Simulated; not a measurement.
Task: The mean radii <r> (bohr) of the occupied orbitals of an atom or ion are listed with their occupations. All-electron calculation, Dirac Kohn-Sham, PBE, spin-unpolarised, spherical densities, finite nucleus; Fermi nuclear charge, rms radius of each element as measured or else 0.836 A^(1/3) + 0.57 fm. Program: a radial shooting solver on a logarithmic mesh with Libxc functionals.

orbital  occ.      <r>
1s1/2       2  0.01497

Name the element and its charge. Open shells, if any, fill j = l - 1/2 first.

Result: Z = 86, radon, charge +84: Rn84+ in [He]. The 1s radius gives Z: for a bare nucleus <r> = (2 gamma + 1)/(2Z) with gamma = sqrt(1 - (Z/c)^2), 0.01487 bohr for Z = 86, and screening makes it slightly larger (0.01497 here). The occupations add up to 2, and the charge is Z minus that.

Timing: the run behind this needed 0.02 s of wall time on one thread (processor not recorded).
